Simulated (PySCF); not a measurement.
Geometry:
```tsv
atom	x (Å)	y (Å)	z (Å)
O1	1.133	0.953	1.287
C2	1.685	0.265	0.463
O3	3.009	0.297	0.271
Si4	0.743	-0.973	-0.688
Si5	-1.513	-0.691	-0.135
P6	-2.036	1.474	-0.554
H7	3.370	0.948	0.899
H8	1.261	-2.349	-0.418
H9	1.039	-0.614	-2.108
H10	-2.349	-1.559	-1.022
H11	-1.730	-1.112	1.284
H12	-1.316	1.935	0.588
H13	-3.291	1.410	0.127
```

Geometry: PBE0-D3(BJ)/def2-SVP; GIAO absolute shieldings from PySCF 2.14.0 with density-fitted response routines, gas phase, non-relativistic, averaged over equivalent atoms.

At PBE0/6-31G (80 basis functions, 8.6 s wall time on 1 thread of an Arm Neoverse V2, shared host):
```
  atoms  σ (ppm)
     O1   -171.8
     O3     97.8
     C2     22.6
    Si4    485.9
    Si5    501.0
     P6    660.7
     H7    26.45
  H8/H9    28.20
H10/H11    28.91
H12/H13    30.78
```

Q: Estimate the result of repeating the calculation with PBE0/def2-SVP.

A: 
| atoms | σ at PBE0/def2-SVP | change |
| --- | --- | --- |
| O1 | -142.2 | +29.6 |
| O3 | 117.0 | +19.2 |
| C2 | 18.9 | -3.7 |
| Si4 | 476.6 | -9.3 |
| Si5 | 485.3 | -15.7 |
| P6 | 654.5 | -6.2 |
| H7 | 25.43 | -1.02 |
| H8/H9 | 26.93 | -1.27 |
| H10/H11 | 27.24 | -1.67 |
| H12/H13 | 29.39 | -1.39 |

The largest change is at O1 (carbonyl oxygen). Cost: 131 basis functions, 12 s wall time on 1 thread of an Arm Neoverse V2, shared host.

The C=O carbon of an acid or of an amide with N–H lies up to 10 ppm further downfield in solution, through hydrogen bonding that the calculation lacks.
